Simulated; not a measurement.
Cf XCII, configuration [He] 2s2 2p3 (the NIST ground configuration).

Method: non-relativistic Kohn-Sham, TPSS, spin-polarised, spherical densities, point nucleus; open shells are filled with parallel spins first (spin-orbit coupling, left out, can overturn this in heavy ions); meta-GGA in the generalised Kohn-Sham scheme; relativity is left out, which matters for an element this heavy; computed with a radial shooting solver on a logarithmic mesh with Libxc functionals.

Energy parts (Ry):
| part | energy |
|---|---|
| total | -30370.1378 |
| kinetic | 30369.6692 |
| electron-nucleus | -61572.6378 |
| Hartree | 1080.3003 |
| exchange-correlation | -247.4695 |

Orbitals (lengths in bohr, moments of r in powers of bohr; <r^-3> diverges for s and p1/2):
orbital  occ.  eigenvalue (Ry)       <r^4>      <r^2>  <r^-3>
1s up       1        -9228.272   2.516e-07  0.0003165       -
1s down     1        -9222.701   2.509e-07  0.0003161       -
2s up       1        -2200.438  0.00003462   0.004592       -
2s down     1        -2191.723  0.00003491   0.004610       -
2p up       3        -2174.977  0.00002091   0.003335   36300
2p down     0        -2163.613  0.00002116   0.003354   36160
3s up       0        -956.5269   0.0007782    0.02329       -
3s down     0        -954.2062   0.0007840    0.02338       -
3p up       0        -947.5850   0.0006310    0.02058   10370
3p down     0        -944.8299   0.0006370    0.02068   10350

The highest occupied level is 2p up at -29592 eV. For comparison, the ionisation energy in NIST's Atomic Spectra Database is 30500 eV (theoretical). In exact Kohn-Sham theory the highest level is minus the ionisation energy, but local and semilocal functionals leave it too shallow, through self-interaction and a potential that decays too fast; potentials with the right tail come closer. The spin density at the nucleus is 51.8 e/bohr^3 (1s -207.3, 2s 259.1). The electron density at the nucleus is 6.645e+05 e/bohr^3. Summed over all electrons, <r^2> = 0.01984 bohr^2, which gives a Langevin (diamagnetic) susceptibility term of -0.0157 x 10^-6 cm^3/mol. Virial ratio -V/T = 2.00002.

The run behind this needed 0.06 s of wall time on one thread (processor not recorded).
